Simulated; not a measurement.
Mean bond length (Å) of eight silicon and germanium compounds: PBE-D3(BJ) beside B3LYP-D3(BJ), computed with an electronic-structure code for isolated molecules in the bases named; differences from unrounded values. The eight are the first of their class met in an unordered collection, after screening for sound electronic states; none was chosen by its value. Each level has its own optimised geometry.

| molecule | basis | B3LYP-D3(BJ) |
|---|---|---|
| CH₆Si, SMILES [SiH3]C | def2-TZVP | 1.372 |
| C₂H₆OSi, SMILES C=CO[SiH3] | def2-SVP | 1.347 |
| C2H6ClNSi2, SMILES [SiH2](N)C#C[SiH2]Cl | def2-SVP | 1.517 |
| Si(H)(SeH)3 (H₄Se₃Si), SMILES [SeH][SiH]([SeH])[SeH] | def2-SVP | 1.829 |
| CH₈ClN₃Si, SMILES NC[Si](N)(N)Cl | def2-SVP | 1.325 |
| C2H8OSSi, SMILES C[Si](C)(O)S | def2-SVP | 1.376 |
| Si(CCH)(Cl)2(OMe) (C3H4Cl2OSi), SMILES C#C[Si](Cl)(Cl)OC | def2-SVP | 1.458 |
| C₂H₉BO₂Si, SMILES C[SiH2]CB(O)O | def2-SVP | 1.323 |

Question: Estimate the PBE-D3(BJ) values and say how PBE-D3(BJ) differs from B3LYP-D3(BJ) over the set. (Estimate from the structure and the level; the computed values follow.)

Answer: 
```tsv
molecule	PBE-D3(BJ)	difference
CH₆Si, SMILES [SiH3]C	1.381	0.010
C₂H₆OSi, SMILES C=CO[SiH3]	1.357	0.010
C2H6ClNSi2, SMILES [SiH2](N)C#C[SiH2]Cl	1.527	0.010
Si(H)(SeH)3 (H₄Se₃Si), SMILES [SeH][SiH]([SeH])[SeH]	1.837	0.008
CH₈ClN₃Si, SMILES NC[Si](N)(N)Cl	1.334	0.008
C2H8OSSi, SMILES C[Si](C)(O)S	1.384	0.008
Si(CCH)(Cl)2(OMe) (C3H4Cl2OSi), SMILES C#C[Si](Cl)(Cl)OC	1.466	0.008
C₂H₉BO₂Si, SMILES C[SiH2]CB(O)O	1.331	0.008
```
PBE-D3(BJ) lies below B3LYP-D3(BJ) in 0 and above it in 8 of the eight; the mean signed difference is 0.009 and the largest 0.010 Å.
